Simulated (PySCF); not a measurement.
[Yb(mal)]2+ at several levels of theory

Computed with PySCF 2.14.0 (density fitting, no spin-orbit coupling) at the geometry relaxed with PBE0:

```xyz
9
[Yb(mal)]2+ (singlet in the valence; each metal's 4f electrons, 13 of them, lie in its core potential, out of spins and levels)
Yb    0.0000    0.0000   -0.4510
O     1.2928    0.0000    1.0701
O    -1.2928    0.0000    1.0701
C     1.2162    0.0000    2.3728
C    -1.2162    0.0000    2.3728
C     0.0000    0.0000    3.0506
H     2.1778    0.0000    2.9084
H    -2.1778    0.0000    2.9084
H     0.0000    0.0000    4.1435
```

```
level                                                              basis    state  HOMO (eV)  gap (eV)  charge on Yb1 (e)  population of f-type functions on Yb1 (polarisation alone where 4f lies in the core)  dipole about the centre of mass (D)  largest force component (eV/Å)
 PBE0      Yb lcecp-1-SVP with ECP59, O def2-SVP, C def2-SVP, H def2-SVP  singlet     -17.11      4.53               1.81                                                                                  0.05                                 0.55                            0.01
B3LYP                                                           the same  singlet     -16.90      3.90               1.77                                                                                  0.05                                 0.70                            0.36
 PBE0  Yb lcecp-1-TZVP with ECP59, O def2-TZVP, C def2-TZVP, H def2-TZVP  singlet     -16.97      4.51               1.97                                                                                  0.05                                 0.53                            0.57
```

In the lcecp rows the 4f levels are missing from HOMO and gap, and the state counts the valence alone.

Charges are Mulliken's, which hang on the basis. The relaxation used the grid (50, 194), these runs (75, 302) or, all-electron (x2c bases, spin-free X2C Hamiltonian), (99, 590).

A further run in the first row's basis gives HOMO (eV) -19.17, gap (eV) 8.94, charge on Yb1 (e) 1.84, population of f-type functions on Yb1 (polarisation alone where 4f lies in the core) 0.05, dipole about the centre of mass (D) 0.01, largest force component (eV/Å) 0.20. Which level was it?
A. CAM-B3LYP
B. wB97X
C. revPBE

B. The others give HOMO -16.13 eV (revPBE); -18.27 eV (CAM-B3LYP).

In the first row's basis the gap widens with exact exchange: 2.8 eV for revPBE (none); 3.9 to 4.5 eV for B3LYP, PBE0 (a fixed share); 6.4 to 8.9 eV for CAM-B3LYP, wB97X (rising or full at long range).

An lcecp potential fixes the number of 4f electrons, so in runs with it no electron can move into or out of that shell.

Run times: 6 timed runs behind this (inputs of 9 atoms) took 7.5 to 23 s of wall time each (median 9.9 s), on 2 threads of Arm Neoverse V1. The hosts were shared, so the times are rough.
